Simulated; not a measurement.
Input file:

```yaml
crystal:
  periodic: [false, false, false]
  atoms:
    - { symbol: Si, position_ang: [0.0, 0.0, 0.0] }
    - { symbol: H, position_ang: [0.0, 0.0, 1.71] }
    - { symbol: "N", position_ang: [1.7163, 0.0, -0.6061] }
    - { symbol: H, position_ang: [2.2145, -0.918, -0.7868] }
    - { symbol: H, position_ang: [2.2175, 0.918, -0.7783] }
    - { symbol: "N", position_ang: [-0.8572, 1.4851, -0.6061] }
    - { symbol: H, position_ang: [-1.8773, 1.43, -0.8888] }
    - { symbol: H, position_ang: [-0.3367, 2.4058, -0.6766] }
    - { symbol: "N", position_ang: [-0.8572, -1.4851, -0.6061] }
    - { symbol: H, position_ang: [-1.3922, -2.1014, 0.0704] }
    - { symbol: H, position_ang: [-0.8219, -1.7344, -1.6357] }
    - { symbol: "N", position_ang: [0.0, 0.0, 3.07] }
    - { symbol: H, position_ang: [-0.496, -0.7725, 3.6] }
    - { symbol: H, position_ang: [0.496, 0.7725, 3.6] }
magnetization:
  spin_polarized: true
  initial_magnetization: 1
basis:
  gaussian: { orbitals: "6-31G*" }
hamiltonian:
  xc: b3lyp
  dispersion: d4
relax:
  f_tol: 0.15
  max_steps: 25
  restrain:
    - { distance: [1, 11], at: 1.06, k: 30.0 }
    - { distance: [0, 1], at: 2.66, k: 30.0 }
```

Command:

```bash
$ dft run input.yaml --threads 4 --pin off --max-ram 5120MiB --backend cpu --events-out ev --progress --plain --runs-dir out
```

Hardware: 4 threads of Arm Neoverse V2 (shared host).

Task: Roughly how long does this run take, and how much memory?

Result: 26 s, with a peak of 0.31 GiB, for 13 ionic steps.
